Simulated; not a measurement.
Group exchange: C2H7Sb + C2H7N → SbH2(CH3) + C3H9N

Gas-phase species: C2H7Sb `C[CH2][SbH2]`, singlet; C2H7N (ethanamine) `CCN`, singlet; SbH2(CH3), singlet; C3H9N (ethylmethylamine) `CCNC`, singlet. The partners trade CH3 for H: C–CH3 and N–H bonds give way to C–H and N–CH3.

Shapes, held fixed at every level: PBE0-D4/def2-TZVP. Flexible molecules stand in one conformer, not always the lowest. Programs: an electronic-structure code. The zero-point and thermal change to 298 K, harmonic and unscaled (PBE0-D4/def2-TZVP), is -2.0 kJ/mol.

| level | kind | ΔH(298 K) (kJ/mol) | less CCSD(T)/def2-TZVPP |
| --- | --- | --- | --- |
| HF/def2-SVP | Hartree–Fock | +7.6 | -11.1 |
| HF/def2-TZVPP | Hartree–Fock | +11.1 | -7.6 |
| r2SCAN-D4/def2-TZVPP | meta-GGA | +16.6 | -2.1 |
| wB97X-V/def2-TZVPP | range-separated hybrid | +15.4 | -3.3 |
| MP2/def2-SVP | perturbation theory | +17.2 | -1.5 |
| CCSD(T)/def2-SVP | coupled cluster or CI | +14.7 | -4.0 |
| CCSD/def2-SVP | coupled cluster or CI | +14.1 | -4.6 |
| CCSD(T)/def2-TZVPP | coupled cluster or CI | +18.7 | 0.0 |

The highest level, CCSD(T)/def2-TZVPP, gives ΔH(298 K) = +18.7 kJ/mol; the levels span +7.6 to +18.7. The column of differences is taken from that level and isn't an error. No measured value is set beside it here. For atoms past krypton def2 sets carry core potentials with scalar relativity. Outer-core shells of Sb are correlated, in sets that cover them unevenly.

Timing: 20 timed runs behind this (inputs of 7 to 13 atoms) took 1.2 s to 3 min of wall time each (median 6.5 s), on 2 to 4 threads (processor not recorded). Among them: CCSD(T)/def2-SVP single point (4 runs), 1.2 to 6.5 s each; PBE0-D4/def2-TZVP vibrational analysis (4 runs), 37 s to 3 min each. Each time covers all that its run computed. The program was a development build.
